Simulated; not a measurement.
A set of 12 reactions (ligand exchange), with CCSD(T)/CBS values in kJ/mol:

| reaction | ΔE |
| --- | --- |
| `CN[SiH]([SiH3])Cl` + `C[AsH]C` → `C[As](C)[SiH3]` + `CN[SiH2]Cl` | -30.8 |
| `CB(S)C[SiH3]` + H₂S → `CB(S)S` + `C[SiH3]` | -57.1 |
| `[AlH2][CH2][GeH3]` + `O[SiH](Cl)Cl` → `Cl[SiH](Cl)[O][GeH3]` + `[CH3][AlH2]` | -43.7 |
| `F[SiH2][AlH][Cl]` + HCl → `[Cl][AlH][Cl]` + `F[SiH3]` | -174.7 |
| `C[SiH](C)O[SiH3]` + `BN[SiH2]C` → `BN([SiH2]C)[SiH](C)C` + `O[SiH3]` | 64.0 |
| `B[SiH2][CH2][GeH3]` + `N[SiH2]S` → `N[SiH2][S][GeH3]` + `B[SiH2]C` | -59.7 |
| `FB[SiH2][SiH3]` + `NCS` → `NCS[SiH3]` + `FB[SiH3]` | -46.3 |
| `CB(S)C[SiH3]` + `NC[SiH2]S` → `NC[SiH2]S[SiH3]` + `CB(C)S` | -53.7 |
| `[SiH3][O][InH][Br]` + `C[O][Ga]([OH])[Br]` → `C[O][Ga]([Br])[O][SiH3]` + `[OH][InH][Br]` | 10.4 |
| `[GeH3][CH]1CO1` + `NC=O` → `O=C[NH][GeH3]` + `C1CO1` | -36.4 |
| `O[Si](F)(Cl)O[SiH3]` + `N[SiH](F)Br` → `F[SiH](Br)N[SiH3]` + `O[Si](O)(F)Cl` | 49.2 |
| `CB(S)C[SiH3]` + `NC(O)(F)F` → `OC(F)(F)N[SiH3]` + `CB(C)S` | -37.8 |

Isolated molecules relaxed with PBE0-D4/def2-TZVP; ΔE leaves out vibrations. CCSD(T)/CBS is the MP2 limit (def2-TZVPP, def2-QZVPP) plus CCSD(T) − MP2 in def2-TZVPP, frozen cores. This one scheme is used for every species. Functionals use def2-TZVPP. Elements past krypton have def2 core potentials. For As, Br, Ga, Ge, In outer-core shells are correlated without core-valence functions, which leaves a few kJ/mol of doubt a bond. Scalar relativity is left out up to krypton. One conformer a species, not always the lowest.

Question: Give the mean, mean absolute and largest difference (level minus CCSD(T)/CBS, kJ/mol) for: r2SCAN-D4, ωB97M-V, B2PLYP, PBE, r2SCAN, HF/def2-TZVPP, SCS-MP2/def2-TZVPP, CCSD/def2-TZVPP, CCSD(T)/def2-TZVPP, MP2/def2-QZVPP, SCS-MP2/def2-QZVPP, HF/CBS(def2), MP2/CBS(def2), CCSD/CBS(def2). (Best estimate.)

Answer: the program gave:
```csv
level,mean,mean absolute,largest
r2SCAN-D4,-0.4,3.0,-6.7
ωB97M-V,-1.0,1.5,-4.1
B2PLYP,-1.1,3.5,11.1
PBE,3.2,7.4,20.1
r2SCAN,-0.3,3.3,-7.4
HF/def2-TZVPP,-3.1,10.3,28.2
SCS-MP2/def2-TZVPP,-2.6,3.7,-8.9
CCSD/def2-TZVPP,0.7,2.2,4.7
CCSD(T)/def2-TZVPP,0.4,1.5,3.2
MP2/def2-QZVPP,-3.1,3.2,-11.6
SCS-MP2/def2-QZVPP,-2.9,4.0,-10.4
HF/CBS(def2),-3.2,11.0,29.3
MP2/CBS(def2),-3.3,3.6,-12.4
CCSD/CBS(def2),0.3,1.3,4.6
```

The largest T1 diagnostic in the set is 0.016, for `NC=O` (customary mark 0.02).

CCSD(T)/CBS is a level of theory with its own doubt, and the functionals carry their triple-zeta basis error, so these figures describe this set and don't rank the functionals.

Wall times of runs on species here (2 to 21 atoms): PBE0-D4/def2-TZVPP single point (45 runs), 0.2 to 11 s each on 2 to 4 threads, plus one NVIDIA H100 GPU for 5 of the runs; wB97M-V/def2-TZVPP single point (45 runs), 0.7 to 29 s each on 2 to 4 threads, plus one NVIDIA H100 GPU for 5 of the runs; MP2/def2-QZVPP single point (33 runs), 2.7 to 70 s each on 2 to 4 threads, plus one NVIDIA H100 GPU for 6 of the runs; PBE0-D4/def2-TZVP vibrational analysis (31 runs), 1.5 s to 9.2 min each on 2 to 4 threads, plus one NVIDIA H100 GPU for one of the runs. They ran on various AMD EPYC, Arm Neoverse and Intel Xeon processors (where recorded). Some hosts and some GPUs were shared with other jobs. The program was a development build.
